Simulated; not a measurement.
`CO[Si](O)([SiH3])Br` + `OB(O)O` → `OB(O)O[SiH3]` + `CO[SiH](O)Br`  (cleavage of the Si–Si bond)

Program: an electronic-structure code. Geometries: PBE0-D4/def2-TZVP. ΔE: electronic, gas phase. CCSD(T)/CBS adds triple-zeta CCSD(T) − MP2 to the extrapolated MP2 energy (def2 sets, frozen cores). This one scheme is used for every species. Functionals use def2-TZVPP. For Br outer-core shells are correlated without core-valence functions, which leaves a few kJ/mol of doubt a bond. Scalar relativity is left out up to krypton. Each species was taken in one conformer, which may not be the lowest.

Q: Is it downhill or uphill in electronic energy at CCSD(T)/CBS, and by how much? (Estimate.)

A: Computed: Downhill: ΔE = -91.7 kJ/mol.

Q: What do these levels give: PBE-D4, PBE0-D4, ωB97X-V, ωB97M-V, r2SCAN, PBE0, SCS-MP2/def2-TZVPP, CCSD/def2-TZVPP, CCSD(T)/def2-TZVPP, SCS-MP2/def2-QZVPP, HF/CBS(def2), CCSD/CBS(def2)? (Estimate.)

A: Computed: PBE-D4 -63.6, PBE0-D4 -72.6, ωB97X-V -89.0, ωB97M-V -93.6, r2SCAN -86.2, PBE0 -76.2, SCS-MP2/def2-TZVPP -104.0, CCSD/def2-TZVPP -96.5, CCSD(T)/def2-TZVPP -92.2, SCS-MP2/def2-QZVPP -104.4, HF/CBS(def2) -124.0, CCSD/CBS(def2) -95.9 kJ/mol.

Largest T1 diagnostic among the species: 0.012.

The D4 term adds +6.1 kJ/mol with B3LYP and +3.6 kJ/mol with PBE0; it sums over pairs of atoms, weighted by their polarisabilities, and B3LYP, whose exchange is more repulsive, gets the larger term. In def2-TZVPP, CCSD(T) changes the Hartree–Fock value by +28.9 kJ/mol (the triples alone add +4.2 kJ/mol) and MP2 changes it by +22.7 kJ/mol.

B3LYP here is the variant with VWN-RPA as its local correlation; programs differ in this.

Wall-clock times of runs on species here (7 to 13 atoms): PBE-D4/def2-TZVPP single point (4 runs), 1.2 to 4.3 s each on 2 to 4 threads, plus one NVIDIA H100 GPU for one of the runs; PBE0-D4/def2-TZVP vibrational analysis, 1.9 min on 4 threads. They ran on AMD EPYC 7R13 or Arm Neoverse V1. The hosts and some GPUs were shared with other jobs. The program was a development build.
